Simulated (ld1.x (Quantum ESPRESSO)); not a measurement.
## Pseudopotential generation for lawrencium (Lr): ultrasoft, LDA (PZ), scalar-relativistic.

Lr, ultrasoft, made with ld1.x (Quantum ESPRESSO) 7.5 (LDA (PZ), scalar-relativistic). Core [Xe] 4f14 5d10, reference 5f14 6s2 6p6 6d0 7s2 7p1. Waves: 6s (bound): rcut 1.50, rcutus 1.65 bohr; 7s (bound): rcut 1.50, rcutus 1.65 bohr; 6p (bound): rcut 1.95, rcutus 2.20 bohr; 7p (bound): rcut 1.95, rcutus 2.20 bohr; 6d (bound, empty): rcut 1.90, rcutus 2.55 bohr; 6d channel at 0.25 Ry: rcut 1.90, rcutus 2.55 bohr; 5f (bound): rcut 1.40, rcutus 1.45 bohr; 5f channel at 1.7 Ry: rcut 1.40, rcutus 1.45 bohr. Local part: all-electron potential smoothed inside 1.90 bohr (lloc = -1). Core correction: Bessel-smoothed model core inside 0.75 bohr. Augmentation charge: PSQ, radius 1.10 bohr.

Poles of the logarithmic derivatives, all-electron (AE) and pseudo (PS). s: poles at -5.4, 2.1 (AE) and -5.4, 2.1 (PS) Ry. p: poles at -2.2, 4.5 (AE) and -2.2, 4.6 (PS) Ry. d: poles at 0.8 (AE) and 0.8 (PS) Ry. f: poles at -1.0, 4.3 (AE) and -1.0, 4.3 (PS) Ry. Test radius 2.74 bohr.

* Largest excitation error: -66 meV (all-electron minus pseudo) for 5f13 6s2 6p6 6d0 7s0 7p0, out of 7 test configurations
* Lowest eigenvalue of the overlap operator: -0.00 (p channel); it is negative, so in a basis up to 400 Ry S is not positive definite and the file is unfit for use
* Density cutoff estimated by the generator: 463 Ry

The ghost test of this file was not conclusive. Its overlap operator is not positive definite in a basis up to 400 Ry (lowest eigenvalue p -0.0047), so the file is unfit for use: the generalised eigenproblem breaks down once the basis is large enough, and its test numbers describe a broken file.

Run time: the run behind this took 5.3 s of wall time on one thread (processor not recorded).
